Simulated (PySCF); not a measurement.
# Variants of one PySCF input: GaHO2

Base input, run as `OMP_NUM_THREADS=1 python input.py` with PySCF 2.14:

```python
from pyscf import gto, scf

mol = gto.M(
    atom='Ga 0.0093 0 0.0367; O 0.0136 0 1.6474; O -0.0993 0 -1.6716; H 0.7259 0 -2.1256',
    basis='6-31g*',
    charge=0,
    spin=0,
    symmetry=True,
    verbose=3,
)
mf = scf.RHF(mol)
mf = mf.density_fit(auxbasis='def2-universal-jkfit')
mf.kernel()
mf.dip_moment()
print('orbital energies (hartree):', mf.mo_energy[..., max(0, mol.nelec[1]-3):mol.nelec[0]+3].round(4))
```

Base result: E(SCF) = -2073.224650 Eh, μ(SCF) = 5.01 D. 

Hardware: Arm Neoverse V1, 1 thread, shared host. Wall time 1.3 s, peak memory 0.12 GiB.

Each row names what differs from the base; energies in brackets are changes from the base.

| change | result | wall time (s) |
| --- | --- | --- |
| step after the SCF: none → mp2; frozen orbitals: default → 11 | E(SCF) = -2073.224650 Eh (+0.0000 eV), E(MP2) − E(SCF) = -0.62326 Eh, μ(SCF) = 5.01 D | 1.3 |
| basis set: 6-31g* → cc-pcvtz [unsound on purpose] | stops with BasisNotFoundError (Basis set not found for H in cc-pcvtz) | 0.91 |
| geometry: coordinates × 0.98 → coordinates × 0.3 [unsound on purpose] | E(SCF) = -2028.565620 Eh, μ(SCF) = 1.43 D | 1.3 |
| PCM solvent, dielectric constant: none → 20.5 | E(SCF) = -2073.258875 Eh (-0.9313 eV), μ(SCF) = 6.19 D | 7.3 |
| basis set: 6-31g* → def2-tzv2p [unsound on purpose] | stops with BasisNotFoundError (def2-tzv2p) | 0.86 |
| functional: none (Hartree–Fock) → bp86; SCF type: RHF → RKS; step after the SCF: none → analyze | E(SCF) = -2075.867730 Eh, μ(SCF) = 3.92 D | 6.5 |
| initial guess: minao → hcore | E(SCF) = -2073.224650 Eh (+0.0000 eV), μ(SCF) = 5.01 D | 1.4 |
| basis set: 6-31g* → crenbl; core potential: off → on | E(SCF) = -109.512390 Eh, μ(SCF) = 5.12 D | 1.2 |
| spin-free X2C: off → on [basis contracted without relativity] | E(SCF) = -2088.380445 Eh, μ(SCF) = 4.97 D | 1.3 |
| geometry: coordinates × 0.98 → coordinates × 0.5 [unsound on purpose] | E(SCF) = -2065.199391 Eh, μ(SCF) = 2.26 D | 1.4 |
| geometry: coordinates × 0.98 → coordinates × 0.862 | E(SCF) = -2073.093813 Eh (+3.5603 eV), μ(SCF) = 4.85 D | 1.2 |

Question: Order these changes by how far they move the SCF energy from the base, largest first: (1) PCM solvent, dielectric constant: none → 20.5; (2) geometry: coordinates × 0.98 → coordinates × 0.862; (3) initial guess: minao → hcore.

Answer: (2) +3.5603 eV, (1) -0.9313 eV, (3) +0.0000 eV.
